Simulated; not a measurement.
A made-up structure of CH5BSi2, singlet:

| atom | x (Å) | y (Å) | z (Å) |
| --- | --- | --- | --- |
| B1 | 1.2720 | -0.6565 | -0.1229 |
| C2 | -1.1470 | 0.6518 | 0.5879 |
| Si3 | 0.0170 | 1.1804 | -0.6040 |
| Si4 | -0.6607 | -0.7590 | 0.5104 |
| H5 | -1.4427 | -1.9326 | 0.6754 |
| H6 | -2.0684 | 1.0550 | 0.9891 |
| H7 | -0.2518 | 2.1564 | -1.7079 |
| H8 | 2.0747 | -0.4471 | 0.6736 |
| H9 | 1.7194 | -1.3038 | -0.9616 |

It is relaxed with PBE-D4/def2-SVP and then PBE0-D4/def2-TZVP. Atoms count as bonded within 1.22 times the sum of their covalent radii (H–H: 0.88 Å). The end point is not checked to be a true minimum.

(1) Does its bonding change? (Judge from chemistry; the calculation decides.)

Results:

(1) The calculation gives: No: no bond forms or breaks.

Where it ends: The first stage lowers the energy by 2.42 eV in 8 steps. It ends as CH₅BSi₂ ([BH2]1[SiH]2[CH][SiH]12):
B1  (1.234, -0.561, -0.208)
C2  (-1.257, 0.699, 0.528)
Si3  (0.102, 1.067, -0.544)
Si4  (-0.568, -0.929, 0.605)
H5  (-1.449, -2.104, 0.898)
H6  (-2.186, 1.173, 0.809)
H7  (-0.017, 2.162, -1.558)
H8  (2.051, -0.341, 0.651)
H9  (1.603, -1.222, -1.141)
(Å)

Labels in which every atom is bracketed show which atoms are joined, not bond orders.

For scale, one of the runs: PBE0-D4/def2-TZVP relaxation, 166 basis functions, launched by `dft run in.yaml --threads 2 --pin off --events-out ev --progress --plain --max-ram 4352MiB`. The run took about 81 s on 2 CPU threads of an AMD EPYC 7571 (shared host).
